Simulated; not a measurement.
Reaction (hydrogenolysis of a B–C bond): `CB1O[SiH]1[GeH3]` + H₂ → `[GeH3][SiH]1BO1` + CH₄

Isolated molecules relaxed with PBE0-D4/def2-TZVP; ΔE leaves out vibrations. CCSD(T)/CBS adds triple-zeta CCSD(T) − MP2 to the extrapolated MP2 energy (def2 sets, frozen cores). This one scheme is used for every species. Functionals use def2-TZVPP. For Ge outer-core shells are correlated without core-valence functions, which leaves a few kJ/mol of doubt a bond. Scalar relativity is left out up to krypton.

(1) Is it downhill or uphill in electronic energy at CCSD(T)/CBS, and by how much? (Estimate.)

(2) What do these levels give: ωB97X-V, PBE, PBE0, CCSD(T)/def2-TZVPP, HF/def2-QZVPP, MP2/CBS(def2)? (Estimate.)

Largest T1 diagnostic among the species: 0.015.

Results:

(1) The program gave: Downhill: ΔE = -9.6 kJ/mol.

(2) The program gave: ωB97X-V -11.1, PBE -8.1, PBE0 -10.6, CCSD(T)/def2-TZVPP -10.3, HF/def2-QZVPP -29.2, MP2/CBS(def2) -5.2 kJ/mol.

In def2-TZVPP, CCSD(T) changes the Hartree–Fock value by +18.8 kJ/mol (the triples alone add +3.7 kJ/mol) and MP2 changes it by +23.2 kJ/mol. The D4 term adds +6.8 kJ/mol with B3LYP and +3.9 kJ/mol with PBE0; it sums over pairs of atoms, weighted by their polarisabilities, and B3LYP, whose exchange is more repulsive, gets the larger term.

B3LYP here is the variant with VWN-RPA as its local correlation; programs differ in this.

Wall-clock times of runs on species here (2 to 12 atoms): PBE0-D4/def2-TZVPP single point (4 runs), 0.05 to 4 s each on 2 to 4 threads; MP2/def2-QZVPP single point (2 runs), 6 to 28 s each on 4 threads. They ran on AMD EPYC 9R45 or Arm Neoverse V2 (where recorded). Some hosts were shared, and the program was a development build.
